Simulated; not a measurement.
Reaction (ligand exchange at the Si–O bond): `BCO[SiH2][AlH2]` + `[OH][AlH2]` → `[AlH2][O][SiH2][AlH2]` + `BCO`

Computed with an electronic-structure code on PBE0-D4/def2-TZVP structures; ΔE is electronic, products minus reactants. CCSD(T)/CBS adds triple-zeta CCSD(T) − MP2 to the extrapolated MP2 energy (def2 sets, frozen cores). This one scheme is used for every species. Functionals use def2-TZVPP. Each species was taken in one conformer, which may not be the lowest. Close contacts that the SMILES don't draw, and that count in the energies: O···B 1.68 Å in `BCO`.

```
             level  ΔE (kJ/mol)  difference from CCSD(T)/CBS
            PBE-D4        -26.2                         -2.9
         r2SCAN-D4        -26.3                         -3.0
            B2PLYP        -23.7                         -0.4
               PBE        -28.4                         -5.1
            r2SCAN        -27.1                         -3.8
     HF/def2-TZVPP         -6.7                         16.6
   CCSD/def2-TZVPP        -24.1                         -0.8
SCS-MP2/def2-QZVPP        -24.7                         -1.4
      HF/CBS(def2)         -6.4                         16.9
    CCSD/CBS(def2)        -20.3                          3.0
       CCSD(T)/CBS        -23.3                            0
```

Largest T1 diagnostic among the species: 0.013.

In def2-TZVPP, CCSD(T) changes the Hartree–Fock value by −20.3 kJ/mol (the triples alone add −3.0 kJ/mol) and MP2 changes it by −22.5 kJ/mol. The D4 term adds +3.3 kJ/mol with B3LYP and +2.0 kJ/mol with PBE0; it sums over pairs of atoms, weighted by their polarisabilities, and B3LYP, whose exchange is more repulsive, gets the larger term.

B3LYP here is the variant with VWN-RPA as its local correlation; programs differ in this.

CCSD(T)/CBS has its own doubt, a few kJ/mol and more with outer-core shells, so smaller differences from it don't rank the levels.

Wall-clock times of runs on species here (5 to 13 atoms): PBE-D4/def2-TZVPP single point (4 runs), 0.7 to 3.6 s each on 2 to 4 threads; r2SCAN-D4/def2-TZVPP single point (4 runs), 1.3 to 7 s each on 2 to 4 threads; CCSD(T)/def2-QZVPP single point, 30 s on 2 threads; CCSD(T)/def2-TZVPP single point (4 runs), 2.9 s to 6.9 min each on 2 to 4 threads. They ran on Arm Neoverse V1 or Arm Neoverse V2 (where recorded). Some hosts were shared, and the program was a development build.
